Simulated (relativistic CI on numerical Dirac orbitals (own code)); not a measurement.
# Inner-shell lines of Lr⁹²⁺

These numbers are calculated, not measured: Dirac-Coulomb-Breit CI, orbitals from a KLI potential per configuration, model QED (radiative potential, 1s self-energy scaled to tabulated hydrogen-like ionisation energies), valence Slater integrals scaled by 0.9 (own radial code, finite nucleus).

Configuration list (outside the closed core 1s2 2s2): 2p6 3s, 2p5 3s2, 2p5 3s 3d, 2p5 3s 4s, 2p5 3s 3p, 2p6 3p, 2p5 3p 4s. Levels of other configurations are missing.

The table holds the strongest lines. The upper levels have an inner-shell vacancy. Auger decay, open to those above the ionisation limit, is not computed, and radiative decays to configurations outside the model are missing too. Absolute energies can be off by a few tenths of a per cent, and at this charge the scaling can make term splittings too narrow, so close lines can change order. LS names give the leading component, which can be well under half, for lower levels too. Brackets number the levels in order of energy.

```tsv
λ (Å)	Upper	Lower	A (s⁻¹)	gA (s⁻¹)
0.787757	2p5 3s 3p 4P_3/2 [5]	2p6 3p 2P°_1/2 [2]	1.70e+14	6.79e+14
0.786989	2p5 3s 3p 2P_3/2 [10]	2p6 3p 2P°_3/2 [3]	4.55e+14	1.82e+15
0.786481	2p5 3s 3p 4P_5/2 [11]	2p6 3p 2P°_3/2 [3]	3.72e+14	2.23e+15
0.786275	2p5 3s 3p 2D_3/2 [7]	2p6 3p 2P°_1/2 [2]	6.64e+14	2.66e+15
0.786022	2p5 3s 3p 2P_1/2 [8]	2p6 3p 2P°_1/2 [2]	8.39e+14	1.68e+15
0.785696	2p5 3s 3p 2P_1/2 [12]	2p6 3p 2P°_3/2 [3]	6.94e+14	1.39e+15
0.784955	2p5 3s2 2P°_3/2 [4]	2p6 3s 2S_1/2 [1]	6.61e+14	2.64e+15
0.784497	2p5 3s 3p 2D_5/2 [13]	2p6 3p 2P°_3/2 [3]	4.63e+14	2.78e+15
0.783873	2p5 3s 3p 2P_3/2 [14]	2p6 3p 2P°_3/2 [3]	3.87e+14	1.55e+15
0.78091	2p5 3s 3p 2S_1/2 [15]	2p6 3p 2P°_3/2 [3]	1.94e+14	3.88e+14
0.679456	2p5 3s 3d 4P°_1/2 [16]	2p6 3s 2S_1/2 [1]	1.99e+14	3.99e+14
0.679029	2p5 3s 3d 4P°_3/2 [19]	2p6 3s 2S_1/2 [1]	6.01e+14	2.40e+15
0.678438	2p5 3s 3d 2P°_1/2 [20]	2p6 3s 2S_1/2 [1]	7.87e+14	1.57e+15
0.678146	2p5 3s 3d 2D°_3/2 [22]	2p6 3s 2S_1/2 [1]	1.72e+14	6.89e+14
0.662863	2p5 3s 3d 2P°_3/2 [29]	2p6 3s 2S_1/2 [1]	1.12e+16	4.49e+16
0.662536	2p5 3s 3d 2P°_1/2 [30]	2p6 3s 2S_1/2 [1]	1.10e+16	2.21e+16
0.546464	2p5 3s 3p 4D_3/2 [33]	2p6 3p 2P°_1/2 [2]	2.10e+14	8.42e+14
0.546363	2p5 3s 3p 2D_5/2 [43]	2p6 3p 2P°_3/2 [3]	2.10e+14	1.26e+15
0.546337	2p5 3s 3p 4P_3/2 [44]	2p6 3p 2P°_3/2 [3]	7.69e+13	3.08e+14
0.545405	2p5 3s2 2P°_1/2 [31]	2p6 3s 2S_1/2 [1]	3.33e+14	6.67e+14
0.545079	2p5 3s 3p 2D_3/2 [45]	2p6 3p 2P°_3/2 [3]	1.35e+14	5.40e+14
0.545031	2p5 3s 3p 2P_1/2 [46]	2p6 3p 2P°_3/2 [3]	2.05e+14	4.10e+14
0.54442	2p5 3s 3p 4P_1/2 [34]	2p6 3p 2P°_1/2 [2]	1.71e+14	3.41e+14
0.531024	2p5 3p 4s 2D_3/2 [41]	2p6 3p 2P°_1/2 [2]	2.61e+14	1.04e+15
0.530978	2p5 3p 4s 2P_1/2 [42]	2p6 3p 2P°_1/2 [2]	3.04e+14	6.08e+14
0.530778	2p5 3s 4s 2P°_3/2 [36]	2p6 3s 2S_1/2 [1]	2.29e+14	9.16e+14
0.530656	2p5 3p 4s 2P_3/2 [52]	2p6 3p 2P°_3/2 [3]	8.39e+13	3.36e+14
0.530608	2p5 3s 4s 2P°_1/2 [37]	2p6 3s 2S_1/2 [1]	2.86e+14	5.72e+14
0.530568	2p5 3p 4s 2P_1/2 [53]	2p6 3p 2P°_3/2 [3]	1.92e+14	3.84e+14
0.530558	2p5 3p 4s 2D_5/2 [54]	2p6 3p 2P°_3/2 [3]	2.71e+14	1.63e+15
0.530119	2p5 3p 4s 2P_3/2 [58]	2p6 3p 2P°_3/2 [3]	2.18e+14	8.73e+14
0.491552	2p5 3s 3d 4D°_1/2 [49]	2p6 3s 2S_1/2 [1]	7.72e+15	1.54e+16
0.491363	2p5 3s 3d 2P°_3/2 [50]	2p6 3s 2S_1/2 [1]	7.69e+15	3.08e+16
0.409464	2p5 3p 4s 4D_3/2 [66]	2p6 3p 2P°_1/2 [2]	8.39e+13	3.36e+14
0.408957	2p5 3p 4s 2D_5/2 [68]	2p6 3p 2P°_3/2 [3]	8.34e+13	5.00e+14
```

Run time: the run behind this took 0.23 s of wall time on one thread (processor not recorded).
